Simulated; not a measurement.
The radium ion Ra8+, configuration [Hg].

Method: scalar-relativistic Kohn-Sham, PBE, spin-polarised, spherical densities, point nucleus; computed with a radial shooting solver on a logarithmic mesh with Libxc functionals.

Energy parts (hartree):
| part | energy |
|---|---|
| total | -24960.1061 |
| kinetic | 28882.9879 |
| electron-nucleus | -62517.4369 |
| Hartree | 9107.5012 |
| exchange-correlation | -433.1583 |

Orbitals (lengths in bohr, moments of r in powers of bohr; r(max) is where P^2 peaks):
orbital  occ.  eigenvalue (hartree)    r(max)
1s          2             -3834.537  0.008771
2s          2             -707.6245   0.05161
2p          6             -596.4897   0.04364
3s          2             -178.2180    0.1458
3p          6             -147.0122    0.1476
3d         10             -118.1570    0.1204
4s          2             -46.41089    0.3258
4p          6             -36.20329    0.3463
4d         10             -25.32684    0.3502
4f         14             -13.57253    0.3079
5s          2             -12.42009    0.6877
5p          6              -9.35971    0.7639
5d         10              -5.99438    0.8759
6s          2              -4.44834     1.448

The highest occupied level is 6s at -121.05 eV. The density falls to 0.001 e/bohr^3 at r = 2.75 bohr.

Time and hardware: the run behind this took 0.34 s of wall time on one thread (processor not recorded).
